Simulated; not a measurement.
Consider the ligand exchange at the Si–C bond: `C#CC([SiH3])[SiH3]` + `BNCC` → `BN([SiH3])CC` + `C#CC[SiH3]`.

Program: an electronic-structure code. Geometries: PBE0-D4/def2-TZVP. ΔE: electronic, gas phase. CCSD(T)/CBS adds triple-zeta CCSD(T) − MP2 to the extrapolated MP2 energy (def2 sets, frozen cores). Functionals use def2-TZVPP. One conformer a species, not always the lowest.

```json
{"level": "PBE-D4", "ΔE (kJ/mol)": "-19.6"}
{"level": "r2SCAN-D4", "ΔE (kJ/mol)": "-25.4"}
{"level": "SCS-MP2/def2-TZVPP", "ΔE (kJ/mol)": "-32.0"}
{"level": "HF/def2-QZVPP", "ΔE (kJ/mol)": "-38.2"}
{"level": "MP2/def2-QZVPP", "ΔE (kJ/mol)": "-29.6"}
{"level": "SCS-MP2/def2-QZVPP", "ΔE (kJ/mol)": "-32.1"}
{"level": "MP2/CBS(def2)", "ΔE (kJ/mol)": "-29.3"}
{"level": "CCSD/CBS(def2)", "ΔE (kJ/mol)": "-30.9"}
```

Question: What does CCSD(T)/CBS give? (Best estimate.)

Answer: Computed: -29.7 kJ/mol. The listed levels differ from it by 10.1, 4.3, -2.3, -8.5, 0.1, -2.4, 0.4, -1.2 kJ/mol.

Largest T1 diagnostic among the species: 0.012.

In def2-TZVPP, CCSD(T) changes the Hartree–Fock value by +7.5 kJ/mol (the triples alone add +1.2 kJ/mol) and MP2 changes it by +7.9 kJ/mol.

CCSD(T)/CBS has its own doubt, a few kJ/mol and more with outer-core shells, so smaller differences from it don't rank the levels.

Wall-clock times of runs on species here (10 to 15 atoms): PBE-D4/def2-TZVPP single point (4 runs), 2.1 to 6 s each; PBE0-D4/def2-TZVP vibrational analysis (3 runs), 1.9 to 7.2 min each. They ran on 2 to 4 threads of various AMD EPYC and Arm Neoverse processors (where recorded). Some hosts were shared with other jobs. The program was a development build.
